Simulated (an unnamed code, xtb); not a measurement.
One start relaxed at several levels (xtb for GFN2-xTB, else the unnamed code in def2-TZVP; correlated levels with the program's default frozen cores; the unnamed code runs unrestricted): GeH5, start shape: trigonal bipyramidal.

```xyz
6

Ge     0.0000     0.0000     0.0000
H      0.4733     1.0033     1.0560
H     -0.4733    -1.0033    -1.0560
H     -0.0808     1.1268    -1.0342
H     -1.2191    -0.3349     0.8645
H      1.2999    -0.7919     0.1697
```
Charge 0, spin multiplicity 2.

The start has about D3h symmetry, which a relaxation tends to keep; saddle points are then followed down their imaginary modes, and whether a run stops on one can hang on numerical noise. Bonds are judged by distance (1.2 times the sum of covalent radii, 1.32 for bridging hydrogen, 1.5 where pieces are held stiffly; atoms across a flat four-ring of two O, N, S or halogen bridges, and doubly bridged s-block atoms, are not joined).

The multiplicity alone is fixed; the levels may sit in different spatial states.

```tsv
level	first stationary point	lowering from it (kcal/mol)	final structure	point group	Ge–H bonds (Å)	lowest mode (cm⁻¹)	rough cost (core-s, shared machine)
GFN2-xTB	minimum	0.0	same bonds, trigonal bipyramidal	D3h	1.498 to 1.601	474	-
HF	first-order saddle, 1502i cm⁻¹	30.7	separated GeH4 + H (closest contact H···H 4.9 Å), [GeH4].[H]	C3v	1.534	6	50
MP2	first-order saddle, 426i cm⁻¹	18.9	separated GeH4 + H (closest contact H···H 3.9 Å), [GeH4].[H]	C3v	1.525	32	100
CCSD(T)	first-order saddle, 606i cm⁻¹	14.5	?	C3v	?	36	3000
```

Problem. Estimate the withheld CCSD(T) entries.

Solution. 
- CCSD(T), final structure: separated GeH4 + H (closest contact H···H 3.8 Å), [GeH4].[H]
- CCSD(T), Ge–H bonds (Å): 1.533

GFN2-xTB: This xTB method has no spin polarisation; the multiplicity only sets the occupations.
HF: At the end point <S²> = 0.75.
HF, MP2, CCSD(T): At the end point: Which piece holds the spin is not read from the run.
HF, MP2, CCSD(T): At the end point: Distances between the pieces and their soft modes are only loosely converged.
MP2, CCSD(T): At the end point <S²> of the reference = 0.75.
